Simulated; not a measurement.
Question: Isoelectronic series with 39 electrons, each ion in its NIST ground configuration. Calculated with a radial shooting solver on a logarithmic mesh with Libxc functionals: scalar-relativistic Kohn-Sham, SCAN, spin-polarised, spherical densities, finite nucleus; open shells are filled with parallel spins first (spin-orbit coupling, left out, can overturn this in heavy ions); meta-GGA in the generalised Kohn-Sham scheme; Fermi nuclear charge, rms radius of each element as measured or else 0.836 A^(1/3) + 0.57 fm. Total energies (hartree) and orbital eigenvalues (eV):

ion    configuration  E (hartree)      4d up    4p down      4p up    4s down
Ru5+        [Kr] 4d3  -4525.88312   -68.9664  -112.4466  -116.2724  -144.6040
In10+       [Kr] 4d3  -5851.33245  -191.4935  -255.3306  -260.7144  -301.0933
Xe15+       [Kr] 4d3  -7366.12899  -360.3463  -445.3149  -452.0409  -506.9995
Pr20+       [Kr] 4d3   -9075.6864  -573.8840  -681.3584  -689.3429  -761.9570
Gd25+       [Kr] 4d3  -10986.5480  -831.5516  -963.4506  -972.6550  -1066.875
Tm30+       [Kr] 4d3  -13106.6516  -1133.178  -1291.988  -1302.395  -1423.330
W35+        [Kr] 4d3  -15445.2326  -1478.793  -1667.607  -1679.212  -1833.425
Au40+       [Kr] 4d3  -18013.4498  -1868.541  -2091.118  -2103.925  -2299.836
Po45+       [Kr] 4d3  -20824.3846  -2302.653  -2563.486  -2577.503  -2825.847
Ac50+       [Kr] 4d3  -23893.9951  -2781.418  -3085.813  -3101.055  -3415.535
Pu55+       [Kr] 4d3  -27240.8669  -3305.181  -3659.349  -3675.832  -4073.830
Rf65+       [Kr] 4d3  -34870.7103  -4489.254  -4965.720  -4984.756  -5623.495
Mt70+       [Kr] 4d3  -39219.1079  -5150.447  -5701.796  -5722.149  -6532.579

Estimate the row of Es60+ ([Kr] 4d3).

Answer: E (hartree) -30890.7566; 4d up -3874.315; 4p down -4285.467; 4p up -4303.214; 4s down -4807.311.

Timing: 14 timed runs behind this needed 0.13 to 0.17 s of wall time each (median 0.14 s), on one thread (processor not recorded).
